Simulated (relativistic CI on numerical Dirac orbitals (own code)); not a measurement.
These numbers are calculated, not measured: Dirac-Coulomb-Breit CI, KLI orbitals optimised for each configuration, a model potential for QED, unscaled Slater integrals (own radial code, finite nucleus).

Configuration list (outside the closed core [Ne]): 3s, 3p, 3d, 4s, 4p, 4d, 4f, 5s, 5p, 5d, 5f, 5g, 6s, 6p, 6d, 7s, 7p. Levels of other configurations are missing.

At this charge energies of transitions that change n are usually good to better than 1 %, and those within a shell (Δn = 0) to a few per cent.

Outline of the computed level scheme of Cm LXXXVI. Lowest level of each configuration: 3s 2S_1/2 at 0.00 eV; 3p 2P°_1/2 at 246.40 eV; 3d 2D_3/2 at 1842.68 eV; 4s 2S_1/2 at 6246.28 eV; 4p 2P°_1/2 at 6346.67 eV; 4d 2D_3/2 at 6991.88 eV; 4f 2F°_5/2 at 7160.01 eV; 5s 2S_1/2 at 9000.57 eV; 5p 2P°_1/2 at 9050.42 eV.

Some strong electric-dipole decays among the lowest 15 levels: 4f 2F°_7/2 → 3d 2D_5/2 (7.7e+14 s⁻¹); 4f 2F°_5/2 → 3d 2D_3/2 (7.6e+14 s⁻¹); 4d 2D_5/2 → 3p 2P°_3/2 (3.8e+14 s⁻¹); 4d 2D_3/2 → 3p 2P°_1/2 (2.6e+14 s⁻¹); 4p 2P°_1/2 → 3s 2S_1/2 (2.4e+14 s⁻¹); 4s 2S_1/2 → 3p 2P°_3/2 (2.1e+14 s⁻¹); 5p 2P°_1/2 → 3s 2S_1/2 (1.3e+14 s⁻¹); 5s 2S_1/2 → 3p 2P°_3/2 (9.1e+13 s⁻¹).

The run behind this needed 1 s (wall time) on one thread (processor not recorded).
